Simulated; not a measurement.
Consider the formal exchange of groups at the Si–C bond: `F[SiH](F)/C=C\[SiH3]` + `C1C[SiH2]1` → `[SiH3][SiH]1CC1` + `C=C[SiH](F)F`.

Gas-phase electronic energies from the program, PBE0-D4/def2-TZVP geometries. CCSD(T)/CBS adds triple-zeta CCSD(T) − MP2 to the extrapolated MP2 energy (def2 sets, frozen cores). DFT in def2-TZVPP. B3LYP here is the variant with VWN-RPA as its local correlation; programs differ in this. One conformer a species, not always the lowest.

| level | ΔE (eV) |
| --- | --- |
| PBE | -0.33 |
| B3LYP | -0.24 |
| HF/def2-TZVPP | -0.18 |
| MP2/def2-QZVPP | -0.19 |

What does CCSD(T)/CBS give? (Best estimate.)

Computed: -0.22 eV. The listed levels differ from it by -0.11, -0.02, 0.04, 0.03 eV.

Largest T1 diagnostic among the species: 0.012.

The D4 term adds +0.03 eV with B3LYP and +0.02 eV with PBE0; it sums over pairs of atoms, weighted by their polarisabilities, and B3LYP, whose exchange is more repulsive, gets the larger term.

CCSD(T)/CBS has its own doubt, a few kJ/mol and more with outer-core shells, so smaller differences from it don't rank the levels.

Wall times of runs on species here: PBE0-D4/def2-TZVP vibrational analysis (2 runs), 1.8 to 3.5 min each. They ran on 2 threads of Intel Xeon Platinum 8175M (where recorded). Some shared hosts; development build.
